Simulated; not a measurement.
**One elementary step**

Start structure (C₂H₅BO₂, closed shell), relaxed at PBE0-D4/def2-TZVP:

```
10
angstrom
B -1.1513 -0.2349 -0.4604
C 0.1563 -1.0723 -0.4228
H -1.9739 -0.3472 0.4025
H -1.4133 0.4470 -1.4092
O -0.1032 1.9160 0.8064
C 1.0098 1.7521 1.0831
O 2.1194 1.5893 1.3591
H 0.4993 -1.3645 0.5722
H 0.9878 -0.6724 -1.0071
H -0.1307 -2.0132 -0.9239
```

The step: CH₅B ([BH2][CH3]) + CO₂ → C₂H₅BO₂ ([BH2][O][C]([CH3])[O]); bonds formed: B1–O5, C2–C6; bonds broken: B1–C2. Program: an electronic-structure code. Basis: def2-TZVPP and def2-QZVPP. Cores are frozen in the correlated methods. Extrapolation: Hartree–Fock as exp(−7.88 √X), correlation as X^−2.97. Energies below are by CCSD(T) at an estimated basis limit (MP2 extrapolated from triple and quadruple zeta, plus CCSD(T) − MP2 in triple zeta).

Task: What are the electronic barrier and the energy of the step, from the start structure to the end structure? (An estimate is asked for; the value comes from the calculation.)

Result: The calculation gives: Barrier 1.258 eV; step energy -0.804 eV (downhill); reverse barrier, their difference, 2.062 eV. Barrier and step energy count from the start structure, the reverse barrier from the end structure.

The saddle point: One imaginary mode of 448i cm⁻¹.
```json
{"pair": "B1–O5", "start (Å)": "2.71", "saddle (Å)": "1.57", "end (Å)": "1.36"}
{"pair": "C2–C6", "start (Å)": "3.31", "saddle (Å)": "1.93", "end (Å)": "1.49"}
{"pair": "B1–C2", "start (Å)": "1.55", "saddle (Å)": "1.77", "end (Å)": "3.62"}
```

Zero-point energy (harmonic, PBE0-D4): ZPE is 1.870 eV at the start and 1.956 eV at the saddle, so the barrier goes from 1.258 to 1.344 eV.

The T1 diagnostic stays at or below 0.017.

Labels in which every atom is bracketed show which atoms are joined, not bond orders.

For scale, one of the runs: CCSD(T)/def2-TZVPP, 225 basis functions, launched by `dft run in.yaml --threads 4 --pin off --events-out ev --progress --plain --max-ram 9574MiB`. Hardware: 4 CPU threads of an Intel Xeon, shared host. Wall time 100 s; peak host memory 4 GiB.
